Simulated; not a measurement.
A set of 12 reactions (ligand exchange), with CCSD(T)/CBS values in kJ/mol:

```tsv
reaction	ΔE
`[SiH3]BOC[SiH3]` + `BN[SiH2]Cl` → `BN([SiH3])[SiH2]Cl` + `BOC[SiH3]`	-66.5
`B[SiH](F)C=C` + `N[SiH2]F` → `C=C[SiH](F)N[SiH2]F` + BH₃	-101.6
`OB(F)CF` + HCl → `OB(Cl)CF` + H–F	71.8
`C=C[Si](N)(O)O` + CH₃OH → `CO[Si](N)(O)O` + `C=C`	-114.5
`[F][Hf]([F])([Cl])[c]1ccccc1` + HCl → `[F][Hf]([F])([Cl])[Cl]` + `c1ccccc1`	-190.5
`[SiH3][O][Cd][Br]` + HBr → `[Br][Cd][Br]` + `O[SiH3]`	-119.0
`CBN[SiH3]` + H₂S → `[SiH3]NBS` + CH₄	-74.6
`CN[SiH]([SiH3])Cl` + `[OH][SbH2]` → `[SiH3][O][SbH2]` + `CN[SiH2]Cl`	-101.6
`[NH2][Al]([OH])[Br]` + H–F → `[NH2][Al]([F])[Br]` + H₂O	-51.4
`C=C[Si](N)(F)O[SiH3]` + `C[O][AlH][SH]` → `C[O][AlH][S][SiH3]` + `C=C[Si](N)(O)F`	42.5
`O[AsH2]` + `S[S][GeH3]` → `[GeH3][S]S[AsH2]` + H₂O	-63.9
`CCC[CH](Cl)[InH2]` + H₂Se → `[SeH][InH2]` + `CCCCCl`	-141.0
```

Calculated with an electronic-structure code (gas phase, PBE0-D4/def2-TZVP geometries, no zero-point term in ΔE). CBS: MP2 limit from def2 TZ/QZ plus the TZ coupled-cluster correction, frozen cores. This one scheme is used for every species. Functionals use def2-TZVPP. B3LYP here is the variant with VWN-RPA as its local correlation; programs differ in this. def2 core potentials past Kr. For As, Br, Cd, Ge, Hf, In, Sb, Se outer-core shells are correlated without core-valence functions, which leaves a few kJ/mol of doubt a bond. Scalar relativity is left out up to krypton. One conformer a species, not always the lowest.

**Question.** Give the mean, mean absolute and largest difference (level minus CCSD(T)/CBS, kJ/mol) for: PBE-D4, B3LYP-D4, ωB97X-V, B2PLYP, PBE, r2SCAN, B3LYP, HF/def2-TZVPP, MP2/def2-TZVPP, CCSD(T)/def2-TZVPP, SCS-MP2/def2-QZVPP, HF/CBS(def2), MP2/CBS(def2), CCSD/CBS(def2). (An estimate is asked.)

**Answer.** The program gave:
```json
{"level": "PBE-D4", "mean": "5.1", "mean absolute": "9.8", "largest": "28.6"}
{"level": "B3LYP-D4", "mean": "0.6", "mean absolute": "3.2", "largest": "-9.1"}
{"level": "ωB97X-V", "mean": "1.5", "mean absolute": "4.1", "largest": "14.7"}
{"level": "B2PLYP", "mean": "-0.3", "mean absolute": "5.7", "largest": "-14.8"}
{"level": "PBE", "mean": "5.2", "mean absolute": "11.3", "largest": "27.1"}
{"level": "r2SCAN", "mean": "0.4", "mean absolute": "6.3", "largest": "-11.9"}
{"level": "B3LYP", "mean": "1.0", "mean absolute": "8.5", "largest": "-21.8"}
{"level": "HF/def2-TZVPP", "mean": "-7.5", "mean absolute": "19.0", "largest": "-39.6"}
{"level": "MP2/def2-TZVPP", "mean": "-1.7", "mean absolute": "4.6", "largest": "-9.4"}
{"level": "CCSD(T)/def2-TZVPP", "mean": "2.4", "mean absolute": "3.0", "largest": "9.7"}
{"level": "SCS-MP2/def2-QZVPP", "mean": "-1.9", "mean absolute": "4.9", "largest": "-14.1"}
{"level": "HF/CBS(def2)", "mean": "-7.5", "mean absolute": "20.0", "largest": "-38.7"}
{"level": "MP2/CBS(def2)", "mean": "-4.2", "mean absolute": "4.5", "largest": "-10.5"}
{"level": "CCSD/CBS(def2)", "mean": "-0.8", "mean absolute": "2.9", "largest": "-4.9"}
```

The largest T1 diagnostic in the set is 0.015, for `[F][Hf]([F])([Cl])[Cl]` (customary mark 0.02).

CCSD(T)/CBS is a level of theory with its own doubt, and the functionals carry their triple-zeta basis error, so these figures describe this set and don't rank the functionals.

Wall times of runs on species here (2 to 16 atoms): PBE-D4/def2-TZVPP single point (45 runs), 0.2 to 10 s each on 2 to 4 threads, plus one NVIDIA H100 GPU for 6 of the runs; B3LYP-D4/def2-TZVPP single point (45 runs), 0.25 to 17 s each on 2 to 4 threads, plus one NVIDIA H100 GPU for 6 of the runs; wB97X-V/def2-TZVPP single point (45 runs), 0.4 to 21 s each on 2 to 4 threads, plus one NVIDIA H100 GPU for 6 of the runs; MP2/def2-QZVPP single point (34 runs), 3.4 to 55 s each on 2 to 4 threads, plus one NVIDIA H100 GPU for 6 of the runs; PBE0-D4/def2-TZVP relaxation (45 runs), 0.6 s to 3.1 min each on 2 to 4 threads, plus one NVIDIA H100 GPU for 6 of the runs; PBE0-D4/def2-TZVP vibrational analysis (37 runs), 0.8 s to 6.6 min each on 2 to 4 threads, plus one NVIDIA H100 GPU for 2 of the runs. They ran on various AMD EPYC, Arm Neoverse and Intel Xeon processors (where recorded). Some hosts and some GPUs were shared, so the times are rough. The program was a development build.
